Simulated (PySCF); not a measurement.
The vertical singlet excitations below were computed for one of the candidates. The calculation used PySCF, TDDFT CAM-B3LYP/def2-SVPD, vertical, gas phase, core orbitals frozen in the response. Geometries: GFN2-xTB, one conformer each.

```json
{"state": "S1", "E (eV)": "5.96", "f": "0.012"}
{"state": "S2", "E (eV)": "6.22", "f": "0.0013"}
{"state": "S3", "E (eV)": "6.37", "f": "0.018"}
{"state": "S4", "E (eV)": "6.76", "f": "0.036"}
{"state": "S5", "E (eV)": "6.89", "f": "0.013"}
{"state": "S6", "E (eV)": "7.23", "f": "0.014"}
{"state": "S7", "E (eV)": "7.37", "f": "0.039"}
{"state": "S8", "E (eV)": "7.57", "f": "0.0023"}
```

Triplets computed (Tamm–Dancoff): 5.83, 5.99, 6.22 eV.

Task: Which structure fits? All have the formula C3H12N2OSi.
A. `CC[Si](N)(N)OC`
B. `CN[Si@@H](O)N(C)C`
C. `C(CC)O[SiH](N)N`

Result: B. Its S1, at 5.96 eV, is the lowest among the candidates; the nearest of the others has S1 at 6.53 eV. S1 is HOMO→LUMO (60%), HOMO→LUMO+1 (22%). Löwdin shares by element: HOMO nitrogen 54% or more, carbon 17% or more, silicon 6% (atoms not listed hold the other 24%); LUMO silicon 18%, oxygen 14%, carbon 12% or more, hydrogen 8% or more (atoms not listed hold the other 48%). At the same level the other candidates give, for their lowest levels:
- `CC[Si](N)(N)OC`: 6.60 eV (f 0.034); 6.87 eV (f 0.060); 7.39 eV (f 0.006); 7.85 eV (f 0.005); 8.01 eV (f 0.002); T1 6.28 eV; HOMO -8.72, LUMO 1.03 eV
- `CCCO[SiH](N)N`: 6.53 eV (f 0.018); 6.68 eV (f 0.057); 7.32 eV (f 0.009); 7.68 eV (f 0.007); 7.84 eV (f 0.005); T1 6.19 eV; HOMO -8.78, LUMO 1.10 eV

The values belong to the conformer `[CH3:1][NH:2][Si@@H:3]([OH:4])[N:5]([CH3:6])[CH3:7]`: C1–N2–Si3–O4 55°, N2–Si3–N5–C6 -158°, H–O4–Si3–N2 53°.

Time and hardware: 3 timed runs behind this (TDDFT CAM-B3LYP/def2-SVPD; inputs of 19 atoms) took 69 to 88 s of wall time each, on one thread of Arm Neoverse V1 or Arm Neoverse V2. The hosts were shared, so the times are rough.
